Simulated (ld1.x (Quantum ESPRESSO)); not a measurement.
Pseudopotential generation for Zr (Z = 40): PAW, PBEsol, scalar-relativistic.

```json
{
  "Element": "zirconium",
  "Generator": "ld1.x (Quantum ESPRESSO) 7.5",
  "Type": "PAW",
  "Functional": "PBEsol",
  "Relativity": "scalar-relativistic",
  "Frozen core": "[Ar] 3d10",
  "Valence charge": "12",
  "Reference configuration": "4s2 4p6 4d2 5s2 5p0",
  "Partial waves": "4s (bound): rcut 1.55, rcutus 1.75 bohr; 5s (bound): rcut 1.55, rcutus 1.75 bohr; 4p (bound): rcut 1.95, rcutus 2.10 bohr; 5p (bound, empty): rcut 1.95, rcutus 2.10 bohr; 4d (bound): rcut 2.10, rcutus 2.45 bohr; 4d channel at 3.65 Ry: rcut 2.10, rcutus 2.45 bohr",
  "Local potential": "all-electron potential smoothed inside 1.95 bohr (lloc = -2)",
  "Core correction": "Bessel-smoothed model core inside 1.30 bohr",
  "Augmentation charge": "PSQ, radius 1.25 bohr"
}
```

All-electron outer shells of the reference configuration (PBEsol, scalar-relativistic, ld1.x):

| shell | level (eV) | outermost node (bohr) | outermost maximum (bohr) |
| --- | --- | --- | --- |
| 3p | -317.38 | 0.18 | 0.40 |
| 3d | -174.70 | – | 0.35 |
| 4s | -54.46 | 0.55 | 1.08 |
| 4p | -32.43 | 0.56 | 1.17 |
| 5s | -4.46 | 1.47 | 3.15 |
| 4d | -3.61 | 0.58 | 1.61 |
| 5p | -1.45 | 1.70 | 4.10 |

Q: Does the generator finish with these settings?

A: No. ld1.x (Quantum ESPRESSO) 7.5 stopped with "new_paw_hamiltonian: negative rho": the spherical valence density built from the smooth waves and the augmentation charge turned negative at some radius.

The calculation behind this lasted 0.18 s of wall time on one thread (processor not recorded).
